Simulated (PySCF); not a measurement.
Job file and geometry (Å, from PBE0-D3(BJ)/def2-SVP) of an NMR shielding run on PPSbSb tetrahedron, PySCF 2.14.0, density-fitted response routines, GIAO PBE0/pcSseg-1 Sb:def2-TZVP NMR shielding, core potentials past Kr, else non-relativistic, gas phase; density fitting, a coarse starting grid and PySCF grid level 2 are the driver's defaults:

```
$ OMP_NUM_THREADS=1 python probes_run.py task.json out

{"job": {"kind": "nmr", "xc": "PBE0", "basis": {"default": "pcSseg-1", "Sb": "def2-TZVP"}}, "charge": 0, "multiplicity": 1}
P     -0.392269    -0.560975     1.256699
P     -0.117007     1.389428     0.208274
Sb     1.614982    -0.400343    -0.291615
Sb    -1.022416    -0.518550    -1.203838
```

Q: Write the output of this run.

A: 
```
coarse grid: 28880 points
cycle   1  E = -1156.5534558506  dE = -7.019e+01  |g| = 4.764e+00  |ddm| = 2.204e+01
cycle   2  E = -1051.5241044074  dE =  1.050e+02  |g| = 2.263e+01  |ddm| = 5.114e+01
cycle   3  E = -1155.6936939272  dE = -1.042e+02  |g| = 4.636e+00  |ddm| = 4.582e+01
cycle   4  E = -1162.3146703357  dE = -6.621e+00  |g| = 1.568e+00  |ddm| = 9.983e+00
cycle   5  E = -1162.2798513048  dE =  3.482e-02  |g| = 1.513e+00  |ddm| = 3.480e+00
cycle   6  E = -1162.9918443581  dE = -7.120e-01  |g| = 4.032e-01  |ddm| = 1.616e+00
cycle   7  E = -1163.0383373605  dE = -4.649e-02  |g| = 1.711e-01  |ddm| = 5.800e-01
cycle   8  E = -1163.0461721811  dE = -7.835e-03  |g| = 2.920e-02  |ddm| = 1.970e-01
cycle   9  E = -1163.0462916722  dE = -1.195e-04  |g| = 1.128e-02  |ddm| = 4.546e-02
cycle  10  E = -1163.0463435916  dE = -5.192e-05  |g| = 1.639e-03  |ddm| = 1.892e-02
cycle  11  E = -1163.0463441467  dE = -5.551e-07  |g| = 7.239e-04  |ddm| = 2.980e-03
final grid: 51944 points
cycle  12  E = -1163.0463996949  dE =  5.641e-07  |g| = 1.572e-03  |ddm| = 3.324e-03
cycle  13  E = -1163.0463958451  dE =  3.850e-06  |g| = 3.584e-03  |ddm| = 7.068e-03
cycle  14  E = -1163.0464005931  dE = -4.748e-06  |g| = 1.298e-04  |ddm| = 4.955e-03
cycle  15  E = -1163.0464005969  dE = -3.729e-09  |g| = 1.813e-05  |ddm| = 1.835e-04
cycle  16  E = -1163.0464005969  dE = -6.776e-11  |g| = 6.438e-06  |ddm| = 2.881e-05
converged SCF energy = -1163.0464005969

GIAO shielding tensors (ppm)
atom      isotropic    diamagn.    paramagn.     s11        s22        s33       span
  0 P      754.437     962.548    -208.111    516.018    843.007    904.285    388.267
  1 P      754.575     962.520    -207.945    516.005    843.269    904.451    388.446
  2 Sb         nan         nan         nan        nan        nan        nan        nan
  3 Sb         nan         nan         nan        nan        nan        nan        nan
```

Q: Turn these shieldings into chemical shifts. Referencing at the same level of theory: ³¹P (σ = 310.13 ppm) vs H3PO4.

A: Averaging equivalent atoms: P 0/1: -444.4 ppm. No reference was computed at this level for Sb. Experimental scales use liquid or dissolved standards, which lie at an offset from isolated H3PO4.

Sb is described by an effective core potential, so it has no shielding of its own here; spin–orbit effects on the atoms bonded to it, which can be large, are absent, and the values of these neighbours are rough.

Size and cost of the density-fitted run: 148 basis functions, 22 s wall time on 1 thread of an Arm Neoverse V1, shared host; peak memory 0.79 GiB.
